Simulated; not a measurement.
Results of a calculation; reference values are marked as such.
All-electron atom: Hf V in [Xe] 4f14 (the NIST ground configuration). Code: a radial shooting solver on a logarithmic mesh with Libxc functionals. Model: Dirac Kohn-Sham, exchange-only LDA, spin-unpolarised, spherical densities, point nucleus.

Unscreened Slater integrals over Kohn-Sham orbitals (cm^-1). Large and small components are both included. Empty in this configuration: 5d3/2.

\begin{tabular}{lr}
integral & value \\ \hline
F0(4f7/2,4f7/2) & 301570 \\
F2(4f7/2,4f7/2) & 142920 \\
F4(4f7/2,4f7/2) & 89577 \\
F6(4f7/2,4f7/2) & 64417 \\
F0(4f7/2,4f5/2) & 304060 \\
F2(4f7/2,4f5/2) & 144190 \\
F4(4f7/2,4f5/2) & 90391 \\
G2(4f7/2,4f5/2) & 143700 \\
G4(4f7/2,4f5/2) & 90100 \\
G6(4f7/2,4f5/2) & 64803 \\
F0(4f7/2,5p3/2) & 179380 \\
F2(4f7/2,5p3/2) & 58307 \\
G2(4f7/2,5p3/2) & 27826 \\
G4(4f7/2,5p3/2) & 21935 \\
F0(4f7/2,5p1/2) & 190900 \\
G4(4f7/2,5p1/2) & 26346 \\
F0(4f7/2,5d3/2) & 139890 \\
F2(4f7/2,5d3/2) & 34984 \\
G3(4f7/2,5d3/2) & 13069 \\
G5(4f7/2,5d3/2) & 9999.3 \\
F0(4f5/2,4f5/2) & 306600 \\
F2(4f5/2,4f5/2) & 145510 \\
F4(4f5/2,4f5/2) & 91245 \\
F0(4f5/2,5p3/2) & 179900 \\
F2(4f5/2,5p3/2) & 57675 \\
G2(4f5/2,5p3/2) & 26939 \\
G4(4f5/2,5p3/2) & 21341 \\
F0(4f5/2,5p1/2) & 191520 \\
G2(4f5/2,5p1/2) & 33041 \\
F0(4f5/2,5d3/2) & 140150 \\
F2(4f5/2,5d3/2) & 34442 \\
G1(4f5/2,5d3/2) & 15188 \\
G3(4f5/2,5d3/2) & 12630 \\
F0(5p3/2,5p3/2) & 147690 \\
F2(5p3/2,5p3/2) & 79814 \\
F0(5p3/2,5p1/2) & 152990 \\
G2(5p3/2,5p1/2) & 81215 \\
F0(5p3/2,5d3/2) & 124400 \\
F2(5p3/2,5d3/2) & 62385 \\
G1(5p3/2,5d3/2) & 75575 \\
G3(5p3/2,5d3/2) & 46751 \\
F0(5p1/2,5p1/2) & 159150 \\
F0(5p1/2,5d3/2) & 127190 \\
G1(5p1/2,5d3/2) & 70226 \\
F0(5d3/2,5d3/2) & 110240 \\
F2(5d3/2,5d3/2) & 58322 \\
\end{tabular}

The run behind this took 0.26 s on one thread of Arm Neoverse N1. The host was shared with other jobs, which can slow a run.
